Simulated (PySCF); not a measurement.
Isomers of C5H7FO2S, one GFN2-xTB conformer each. Single-point energies are computed at PBE0/pcSseg-1 (PySCF, gas phase, no added dispersion term), electronic only.

```json
{"SMILES": "O=S1(=O)CC=C(CF)C1", "GFN2-xTB relative energy (kJ/mol)": "0.0"}
{"SMILES": "C[C@@H]1CC(F)=CS1(=O)=O", "GFN2-xTB relative energy (kJ/mol)": "4.8"}
{"SMILES": "O=S1(=O)C=CC[C@@H](F)C1", "GFN2-xTB relative energy (kJ/mol)": "20.5"}
```

Conformers: `[O:1]=[S:2]1(=[O:3])[CH2:4][CH:5]=[C:6]([CH2:7][F:8])[CH2:9]1` with C5–C6–C7–F8 -3°, O1–S2–C4–C5 -142°, S2–C4–C5–C6 20°, C5–C6–C9–S2 -21°, O1–S2–C9–C6 142°; `[CH3:1][C@@H:2]1[CH2:3][C:4]([F:5])=[CH:6][S:7]1(=[O:8])=[O:9]` with C1–C2–C3–C4 -145°, C2–C3–C4–F5 -163°, C4–C6–S7–O8 98°, C1–C2–S7–C6 147°; `[O:1]=[S:2]1(=[O:3])[CH:4]=[CH:5][CH2:6][C@@H:7]([F:8])[CH2:9]1` with O1–S2–C4–C5 135°, C4–C5–C6–C7 13°, C5–C6–C7–F8 -175°, C6–C7–C9–S2 73°.

Q: What does PBE0/pcSseg-1 give for the same structures?

A: 
| SMILES | PBE0/pcSseg-1 E (Eh) | PBE0/pcSseg-1 (kJ/mol) | GFN2-xTB (kJ/mol) | point group |
| --- | --- | --- | --- | --- |
| C[C@@H]1CC(F)=CS1(=O)=O | -842.45618 | 0.0 | 4.8 | C1 |
| O=S1(=O)C=CC[C@@H](F)C1 | -842.45349 | 7.1 | 20.5 | C1 |
| O=S1(=O)CC=C(CF)C1 | -842.45221 | 10.4 | 0.0 | C1 |

GFN2-xTB puts O=S1(=O)CC=C(CF)C1 lowest instead; measured from each level's own lowest isomer, the values differ by up to 13.4 kJ/mol (O=S1(=O)C=CC[C@@H](F)C1: 20.5 against 7.1). Neighbours about 10 kJ/mol apart or less (C[C@@H]1CC(F)=CS1(=O)=O and O=S1(=O)C=CC[C@@H](F)C1; O=S1(=O)C=CC[C@@H](F)C1 and O=S1(=O)CC=C(CF)C1) can change places with a better method, another conformer or zero-point energy.

Q: Which frontier levels, dipoles and rotational constants go with these structures?

A: 
| SMILES | HOMO (eV, PBE0/pcSseg-1) | LUMO (eV) | dipole (D) | A, B, C (MHz) |
| --- | --- | --- | --- | --- |
| C[C@@H]1CC(F)=CS1(=O)=O | -8.10 | -0.67 | 4.28 | 2191, 1236, 950.7 |
| O=S1(=O)C=CC[C@@H](F)C1 | -8.35 | -1.09 | 4.54 | 2392, 1182, 955.7 |
| O=S1(=O)CC=C(CF)C1 | -8.04 | -0.63 | 3.69 | 3480, 825.5, 783.3 |

Run times: 3 timed runs behind this (PBE0/pcSseg-1 NMR shielding; inputs of 16 atoms) took 33 to 62 s of wall time each, on one thread of Arm Neoverse N1 or Arm Neoverse V1. The hosts were shared, so the times are rough.
